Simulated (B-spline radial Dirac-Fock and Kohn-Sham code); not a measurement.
# Cf³⁺: M5-N45N45 lines in intermediate coupling

System: Cf³⁺, [Rn] 5f8 6d1 (not the ground configuration).

Method: Dirac-Fock energy differences between relaxed states, corrected for Breit and QED terms. Computed with an atomic code on a B-spline grid. The two-hole levels come from diagonalising the Coulomb interaction among the jj configurations; intensities are independent-particle Coulomb rates. Kinetic energies are from the vacuum level. Correlation energy is missing from these numbers. Open outer shells are spectators and are not coupled to the holes.

```csv
kinetic energy (eV),J,leading jj holes (weight),leading LS term (weight),intensity (%)
2161.3,0,N4N4 (0.99),³P0 (0.53),0.2
2174.3,2,N4N4 (1.00),³F2 (0.63),0.5
2228.8,4,N4N5 (1.00),¹G4 (0.85),21.4
2229.7,1,N4N5 (1.00),³P1 (1.00),6.4
2231.9,2,N4N5 (1.00),³P2 (0.51),9.9
2237.1,3,N4N5 (1.00),³F3 (1.00),10.4
2280.2,0,N5N5 (0.99),¹S0 (0.53),5.6
2291.1,2,N5N5 (1.00),¹D2 (0.49),18.9
2295.7,4,N5N5 (1.00),³F4 (0.85),26.7
```

The strongest line, by its leading LS label ³F4, lies at 2295.7 eV. The mean weight of the leading component is 1.00 in jj and 0.71 in LS coupling, so jj labels describe these levels better.
